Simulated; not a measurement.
The tennessine ion Ts+, 116 electrons, occupied as [Rn] 5f14 6d10 7p(up 2.5, down 2.5) 7s(up 1, down 0) (fractional occupations, a model configuration). Method: scalar-relativistic Kohn-Sham, PBE, spin-polarised, spherical densities, point nucleus; computed with a radial shooting solver on a logarithmic mesh with Libxc functionals.

Unscreened Slater integrals over Kohn-Sham orbitals (hartree). They are taken over the spin-up orbitals.

| integral | value |
|---|---|
| F0(7p,7p) | 0.34496 |
| F2(7p,7p) | 0.18953 |
| F0(7p,7s) | 0.39511 |
| G1(7p,7s) | 0.18853 |
| F0(7p,6d) | 0.41780 |
| F2(7p,6d) | 0.14862 |
| G1(7p,6d) | 0.058910 |
| G3(7p,6d) | 0.049802 |
| F0(7p,6p) | 0.43128 |
| F2(7p,6p) | 0.11292 |
| G0(7p,6p) | 0.017198 |
| G2(7p,6p) | 0.024363 |
| F0(7s,7s) | 0.49552 |
| F0(7s,6d) | 0.55551 |
| G2(7s,6d) | 0.18801 |
| F0(7s,6p) | 0.58977 |
| G1(7s,6p) | 0.082090 |
| F0(6d,6d) | 0.67181 |
| F2(6d,6d) | 0.36319 |
| F4(6d,6d) | 0.24723 |
| F0(6d,6p) | 0.74987 |
| F2(6d,6p) | 0.38253 |
| G1(6d,6p) | 0.43889 |
| G3(6d,6p) | 0.27938 |
| F0(6p,6p) | 0.87669 |
| F2(6p,6p) | 0.48166 |

Derived for the open shells (J is the average intra-shell exchange parameter used in DFT+U). 7p: J = F2/5 = 0.03791 hartree.

Cost: the calculation behind this took 0.42 s (wall time) on one thread of Arm Neoverse V2. The host was shared with other jobs, which can slow a run.
